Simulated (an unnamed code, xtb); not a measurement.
One start, two levels: SnI4 (intended: SMILES [I][Sn]([I])([I])[I]), every atom displaced at random, sigma 0.10 A.

```xyz
5

I      0.1560    -2.6550    -0.7120
Sn    -0.0338    -0.0381     0.0145
I     -2.5548     0.7928     0.3616
I      1.0746     1.3774    -2.1156
I      1.3581     0.5229     2.4516
```
Charge 0, spin multiplicity 1.

With GFN2-xTB as run in xtb the first stationary point (minimum) lies 2.17 kcal/mol below the start; the intended bonds are there; point group Td.

Task: What does PBE0/def2-TZVP with def2 ECPs, restricted in the unnamed code give from the same start?

Result: The same connectivity: the first stationary point (minimum) lies 5.63 kcal/mol below the start; the intended bonds are there; point group Td.
Distances (Å): I1–Sn2 2.668, Sn2–I3 2.668, Sn2–I4 2.668, Sn2–I5 2.668; angles (°): I1–Sn2–I3 109.5, I1–Sn2–I4 109.5, I1–Sn2–I5 109.5, I3–Sn2–I4 109.5, I3–Sn2–I5 109.5, I4–Sn2–I5 109.5.  Bonds are judged by distance (1.2 times the sum of covalent radii, 1.32 for bridging hydrogen, 1.5 where pieces are held stiffly; atoms across a flat four-ring of two O, N, S or halogen bridges, and doubly bridged s-block atoms, are not joined).
